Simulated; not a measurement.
A set of 12 reactions (substitution), with CCSD(T)/CBS values in kJ/mol:

| reaction | ΔE |
| --- | --- |
| `CC[O][InH2]` + HI → `CCI` + `[OH][InH2]` | -55.1 |
| `BC(C)Br` + `C=C=N` → `BC(C)N=C=C` + HBr | 36.4 |
| `O=CBF` + `C=N` → `C=NC=O` + `BF` | -15.4 |
| `CCC[SiH2]Cl` + H₂S → `CCS` + `C[SiH2]Cl` | 1.4 |
| `O=CC1(O)CC1` + `O[SiH2]F` → `O=CO[SiH2]F` + `OC1CC1` | 6.9 |
| `C=NC#CC` + `[SH][GeH3]` → `CC#C[S][GeH3]` + `C=N` | -13.5 |
| `C=C[SiH2][Si](O)(O)F` + `C=CCO` → `C=CCOC=C` + `O[Si](O)(F)[SiH3]` | 44.4 |
| `CC=C1C=CC=C1` + `C[NH][GeH3]` → `C[N](C)[GeH3]` + `C=C1C=CC=C1` | 39.3 |
| `C[Si]SC` + `[F][AlH][SeH]` → `C[Se][AlH][F]` + `C[Si]S` | 4.3 |
| `ClCCCCl` + `O[SiH3]` → `[SiH3]OCCCl` + `CCl` | 53.2 |
| `OC(F)(F)F` + `[OH][GeH2][F]` → `[F][GeH2][O]C(F)(F)F` + H₂O | -2.1 |
| `C[O][Al]([Cl])[O]C` + `[SiH3]N[AsH2]` → `CN([SiH3])[AsH2]` + `C[O][Al]([OH])[Cl]` | -21.3 |

Program: an electronic-structure code. Geometries: PBE0-D4/def2-TZVP. ΔE: electronic, gas phase. CBS: MP2 limit from def2 TZ/QZ plus the TZ coupled-cluster correction, frozen cores. This one scheme is used for every species. DFT in def2-TZVPP. B3LYP here is the variant with VWN-RPA as its local correlation; programs differ in this. def2 core potentials past Kr. For As, Br, Ge, I, In, Se outer-core shells are correlated without core-valence functions, which leaves a few kJ/mol of doubt a bond. Scalar relativity is left out up to krypton. One conformer a species, not always the lowest. Close contacts that the SMILES don't draw, and that count in the energies: Br···B 2.28 Å in `BC(C)Br`.

Q: Give the mean, mean absolute and largest difference (level minus CCSD(T)/CBS, kJ/mol) for: r2SCAN-D4, PBE0-D4, B3LYP-D4, ωB97X-V, ωB97M-V, PBE, PBE0, B3LYP, CCSD(T)/def2-TZVPP, HF/def2-QZVPP, MP2/def2-QZVPP, SCS-MP2/def2-QZVPP, HF/CBS(def2), CCSD/CBS(def2). (An estimate is asked.)

A: Computed: 
```
             level  mean  mean absolute  largest
         r2SCAN-D4   0.7            6.4    -14.7
           PBE0-D4   0.8            4.8    -10.4
          B3LYP-D4  -0.7            5.5     10.1
           ωB97X-V  -1.0            5.4     11.0
           ωB97M-V   0.1            3.3      8.4
               PBE   1.1            7.5     16.4
              PBE0   1.0            6.2     12.9
             B3LYP  -0.3            7.9     14.7
CCSD(T)/def2-TZVPP  -0.1            2.4      6.7
     HF/def2-QZVPP  -2.6           11.0    -23.2
    MP2/def2-QZVPP  -0.9            3.3     -8.0
SCS-MP2/def2-QZVPP  -1.5            2.1     -4.6
      HF/CBS(def2)  -2.6           11.0    -23.3
    CCSD/CBS(def2)  -0.1            1.4     -4.5
```

The largest T1 diagnostic in the set is 0.017, for `[OH][InH2]` (customary mark 0.02).

CCSD(T)/CBS is a level of theory with its own doubt, and the functionals carry their triple-zeta basis error, so these figures describe this set and don't rank the functionals.

Wall-clock times of runs on species here (2 to 15 atoms): PBE0-D4/def2-TZVPP single point (47 runs), 0.2 to 9 s each on 2 to 4 threads, plus one NVIDIA H100 GPU for 3 of the runs; B97M-V/def2-TZVPP single point (36 runs), 0.55 to 19 s each on 2 to 4 threads, plus one NVIDIA H100 GPU for one of the runs; MP2/def2-QZVPP single point (36 runs), 4.3 to 59 s each on 2 to 4 threads, plus one NVIDIA H100 GPU for 5 of the runs; PBE0-D4/def2-TZVP vibrational analysis (36 runs), 0.8 s to 6.1 min each on 2 to 4 threads, plus one NVIDIA H100 GPU for one of the runs. They ran on various AMD EPYC, Arm Neoverse and Intel Xeon processors (where recorded). Some hosts and some GPUs were shared, so the times are rough. The program was a development build.
